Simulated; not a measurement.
Charge is removed step by step from the 6p down level of Am3+, starting from [Hg] 5f6 6p(up 3, down 3). Calculated with a radial shooting solver on a logarithmic mesh with Libxc functionals: scalar-relativistic Kohn-Sham, PBE, spin-polarised, spherical densities, finite nucleus; open shells are filled with parallel spins first (spin-orbit coupling, left out, can overturn this in heavy ions); Fermi nuclear charge, rms radius 5.9048 fm.

removed (e),E - E(0) (eV),eigenvalue (eV),E minus straight line (eV)
0,0.000,-47.167,0.000
0.125,5.981,-48.620,-0.642
0.25,12.143,-50.080,-1.103
0.375,18.488,-51.547,-1.381
0.5,25.017,-53.020,-1.475
0.625,31.731,-54.499,-1.384
0.75,38.629,-55.983,-1.109
0.875,45.713,-57.473,-0.648
1,52.984,-58.967,0.000

Removing the whole electron costs 52.984 eV by Delta-SCF, against 47.167 eV from minus the eigenvalue at the starting occupation. Slater's transition state (half an electron removed) gives 53.020 eV. Integrating minus the eigenvalue over the occupation (Janak's theorem) gives 53.036 eV. In this scalar-relativistic scheme the density is built from large components alone, so the theorem holds only approximately. The mean slope of the eigenvalue, de/dn, is 11.8 eV per electron.

Timing: 9 timed runs behind this took 0.35 to 0.36 s of wall time each (median 0.35 s), on one thread (processor not recorded).
